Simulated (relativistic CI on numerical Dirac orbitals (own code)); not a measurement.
Radial Dirac CI calculation of Fm LXIV.

Command:

```sh
python run_levels.py task.json out
```

Input:

```
atom Fm  Z=100  charge=63  electrons=37
nucleus A=257  rms_radius_fm=5.8852
hamiltonian dirac-coulomb  breit=on  qed=on  c_scale=1
orbitals kli  potential=per-configuration
slater_scale 1
correlation none
mixing on
grid step=0.0125 r_max=2.3
scf mixing=0.4 start=green max_iterations=150 tolerance=2e-08 node_fill=0
configurations
  [Kr] 4d
  [Kr] 4f
  [Ar] 3d10 4s2 4p5 4d2
end
```

Output:

```
SCF 1: [Kr] 4d
 iter      energy (Ha)   residual   last orbital (Ha)
    1    -31234.123513   8.71e+00   -224.56358
    2    -31435.012430   4.98e+00   -191.13093
    3    -31529.662189   2.16e-01   -153.15426
    4    -31529.826295   1.22e-01   -153.46931
    5    -31529.909305   1.84e-03   -152.67703
    6    -31529.908987   7.63e-05   -152.68990
    7    -31529.908964   8.34e-06   -152.68950
    8    -31529.908966   1.77e-07   -152.68945
    9    -31529.908966   1.11e-07   -152.68945
   10    -31529.908966   1.20e-09   -152.68945
SCF 2: [Kr] 4f
 iter      energy (Ha)   residual   last orbital (Ha)
    1    -31218.192524   8.72e+00   -216.77541
    2    -31420.976998   4.98e+00   -180.87363
    3    -31516.335488   2.22e-01   -141.01913
    4    -31516.535919   1.15e-01   -141.14368
    5    -31516.610923   2.75e-03   -140.29706
    6    -31516.610399   1.27e-04   -140.32217
    7    -31516.610421   6.90e-06   -140.32106
    8    -31516.610422   3.09e-07   -140.32098
    9    -31516.610422   2.23e-07   -140.32098
   10    -31516.610422   1.41e-09   -140.32098
SCF 3: [Ar] 3d10 4s2 4p5 4d2
 iter      energy (Ha)   residual   last orbital (Ha)
    1    -31214.676586   8.72e+00   -224.56358
    2    -31416.832380   4.98e+00   -191.05405
    3    -31511.940163   2.16e-01   -153.03551
    4    -31512.109683   1.21e-01   -153.36927
    5    -31512.190182   1.77e-03   -152.56851
    6    -31512.189890   1.01e-04   -152.58059
    7    -31512.189864   9.31e-06   -152.58038
    8    -31512.189866   6.02e-08   -152.58034
    9    -31512.189866   1.49e-07   -152.58034
   10    -31512.189866   1.05e-09   -152.58034
orbital energies (Ha): 3p3/2 -331.1350  3d3/2 -309.7384  3d5/2 -299.5410  4s -189.8740  4p1/2 -183.4663  4p3/2 -165.7282  4d3/2 -156.2024  4d5/2 -152.6895
configuration averages (Ha): Dirac-Coulomb, Breit, QED
  4p6 4d                      -31529.908966   49.147855   36.687642
  4p6 4f                      -31516.610422   49.066143   36.683910
  4p5 4d2                     -31512.189866   49.012032   36.652564
levels: no., configuration, term, J, E (cm-1), weight
   1 4p6 4d                 2D   3/2              0.0  1.00
   2 4p6 4d                 2D   5/2         749783.3  1.00
   3 4p5 4d2                4D*  3/2        2010988.0  0.35
   4 4p5 4d2                4D*  1/2        2036109.3  0.78
   5 4p5 4d2                4F*  5/2        2059233.2  0.32
   6 4p5 4d2                2G*  7/2        2072433.4  0.35
   7 4p5 4d2                2P*  3/2        2184145.6  0.35
   8 4p5 4d2                4D*  5/2        2721963.7  0.47
   9 4p5 4d2                4G*  9/2        2760438.6  0.69
  10 4p5 4d2                4F*  7/2        2772750.8  0.42
  11 4p5 4d2                4D*  3/2        2798211.7  0.47
  12 4p5 4d2                4P*  5/2        2803585.9  0.38
  13 4p5 4d2                2H*  11/2       2818118.9  0.74
  14 4p5 4d2                2G*  7/2        2823651.6  0.45
lowest total energy -31446.123232 Ha
end: converged
```

Against the reference input this run has: node fill of the KLI weights 0. The reference run ends at -31446.145692 Ha with Breit and QED terms.
